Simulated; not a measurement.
Values are calculated unless marked as measured or tabulated.
Species: K4+. Configuration: [Ne] 3s1.75 3p3 4s0.25 (fractional occupations, a model configuration). Code: a radial shooting solver on a logarithmic mesh with Libxc functionals. Model: scalar-relativistic Kohn-Sham, LDA (Slater exchange, VWN5 correlation), spin-unpolarised, spherical densities, point nucleus.

Normalised radial functions P(r) = r R(r), r in bohr:

| r | 2s | 2p |
|---|---|---|
| 0.004449 | 0.1944 | 0.0044 |
| 0.005056 | 0.2181 | 0.0056 |
| 0.005747 | 0.2443 | 0.0072 |
| 0.006531 | 0.2731 | 0.0091 |
| 0.007483 | 0.3067 | 0.0118 |
| 0.008505 | 0.3412 | 0.0151 |
| 0.009666 | 0.3785 | 0.0192 |
| 0.01099 | 0.4184 | 0.0244 |
| 0.01249 | 0.4609 | 0.0310 |
| 0.01419 | 0.5055 | 0.0392 |
| 0.01626 | 0.5545 | 0.0504 |
| 0.01848 | 0.6012 | 0.0636 |
| 0.021 | 0.6475 | 0.0800 |
| 0.02387 | 0.6916 | 0.1004 |
| 0.02713 | 0.7318 | 0.1257 |
| 0.03108 | 0.7674 | 0.1587 |
| 0.03533 | 0.7912 | 0.1969 |
| 0.04015 | 0.8021 | 0.2430 |
| 0.04563 | 0.7963 | 0.2983 |
| 0.05186 | 0.7697 | 0.3638 |
| 0.05942 | 0.7138 | 0.4458 |
| 0.06753 | 0.6309 | 0.5353 |
| 0.07676 | 0.5153 | 0.6369 |
| 0.08724 | 0.3648 | 0.7503 |
| 0.09915 | 0.1790 | 0.8739 |
| 0.1136 | -0.0545 | 1.0135 |
| 0.1291 | -0.3025 | 1.1483 |
| 0.1467 | -0.5686 | 1.2807 |
| 0.1668 | -0.8400 | 1.4036 |
| 0.1895 | -1.1006 | 1.5087 |
| 0.2154 | -1.3322 | 1.5871 |
| 0.2468 | -1.5259 | 1.6317 |
| 0.2805 | -1.6416 | 1.6298 |
| 0.3188 | -1.6812 | 1.5811 |
| 0.3624 | -1.6404 | 1.4852 |
| 0.4118 | -1.5236 | 1.3462 |
| 0.4718 | -1.3314 | 1.1611 |
| 0.5363 | -1.1079 | 0.9650 |
| 0.6095 | -0.8688 | 0.7634 |
| 0.6927 | -0.6386 | 0.5716 |
| 0.7873 | -0.4371 | 0.4024 |
| 0.902 | -0.2680 | 0.2570 |
| 1.025 | -0.1544 | 0.1555 |
| 1.165 | -0.0806 | 0.0861 |
| 1.324 | -0.0376 | 0.0432 |
| 1.505 | -0.0155 | 0.0194 |
| 1.724 | -0.0052 | 0.0072 |
| 1.96 | -0.0016 | 0.0024 |
| 2.228 | -0.0004 | 0.0007 |
| 2.532 | -0.0001 | 0.0002 |
| 2.877 | 0.0000 | 0.0000 |
| 3.27 | 0.0000 | 0.0000 |
| 3.747 | 0.0000 | 0.0000 |
| 4.258 | 0.0000 | 0.0000 |
| 4.84 | 0.0000 | 0.0000 |
| 5.501 | 0.0000 | 0.0000 |
| 6.252 | 0.0000 | 0.0000 |
| 7.163 | 0.0000 | 0.0000 |
| 8.141 | 0.0000 | 0.0000 |
| 9.252 | 0.0000 | 0.0000 |

2s: eigenvalue -418.50 eV, 1 radial node at r = 0.110 bohr, <r> = 0.388 bohr, 90 % of the charge inside 0.605 bohr. 2p: eigenvalue -346.65 eV, 0 radial nodes, <r> = 0.350 bohr, 90 % of the charge inside 0.578 bohr.

Timing: the run behind this took 0.14 s on one thread (processor not recorded).
